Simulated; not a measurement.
Trial structure: ZrCl3(OH), start shape: square pyramidal with the centre at the apex.

```xyz
6

Zr     0.0000     0.4443     0.8533
Cl     2.5984     0.4443    -0.3583
Cl     0.0000     3.0427    -0.3583
Cl    -2.5984     0.4443    -0.3583
O      0.0000    -1.8163    -0.2009
H      0.0000    -2.5594     0.4226
```
Charge 0, spin multiplicity 1.

### Question
Describe the outcome of relaxing it with PBE-D3(BJ)/def2-TZVP with def2 ECPs, restricted.

### Answer
After 19 energy evaluations the energy has fallen by 173.9 kcal/mol and the intended bonds are there, in a shape that is tetrahedral. The end point (C3v): minimum.

Final distances Zr1–Cl2 2.348 Å, Zr1–Cl3 2.348 Å, Zr1–Cl4 2.348 Å, Zr1–O5 1.895 Å; angles at Zr1 109, 109, 109, 110, 110, 110°.

Bonds are judged by distance (1.2 times the sum of covalent radii, 1.32 for bridging hydrogen, 1.5 where pieces are held stiffly; atoms across a flat four-ring of two O, N, S or halogen bridges, and doubly bridged s-block atoms, are not joined).
